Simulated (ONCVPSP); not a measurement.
**Configuration tests for indium (ONCV)**

- Element: indium (In)
- Generator: ONCVPSP 4.0.1
- Type: optimised norm-conserving Vanderbilt (ONCV)
- Functional: PBE
- Relativity: fully relativistic
- Frozen core: [Kr]
- Valence charge: 13
- Reference configuration: 4d10 5s2 5p1
- Partial waves: 5s: rc 2.35 bohr, ncon 4, nbas 9, qcut 2.9 1/bohr, 2 projectors, debl 0.5 Ha; 5p: rc 2.50 bohr, ncon 4, nbas 8, qcut 2.7 1/bohr, 2 projectors, debl 1.8 Ha; 4d: rc 1.55 bohr, ncon 4, nbas 8, qcut 10.3 1/bohr, local
- Local potential: the d channel
- Core correction: none

Open shells are filled in proportion to 2j + 1.

Energies are relative to the spin-unpolarised reference configuration 4d10 5s2 5p1; without spin polarisation the order of configurations can differ from experiment. Not all tests gave a result: 1 of 4 tests not solved or not reliable. The d channel is local and has no spin–orbit splitting in the pseudo-atom.

| valence configuration | charge | ΔE all-electron (eV) | error AE − PS (meV) |
| --- | --- | --- | --- |
| 4d10 5s2 5p0 | +1 | 5.374 | +0.5 |
| 4d10 5s1 5p0 | +2 | 24.610 | +11 |
| 4d10 5s2 5p0.5 | +0.5 | 1.945 | +0.1 |

Note: ghosts flagged at negative energy: s at -119.6 eV; GHOST(+) flagged for p3/2 at 13.1 eV, p1/2 at 20.1 eV. A true bound ghost makes a file unfit for plane-wave use. The potential misses its own reference levels by up to 0.5 eV.

Cost: the ONCVPSP run behind this took 4.9 s (wall time) on one thread (processor not recorded).
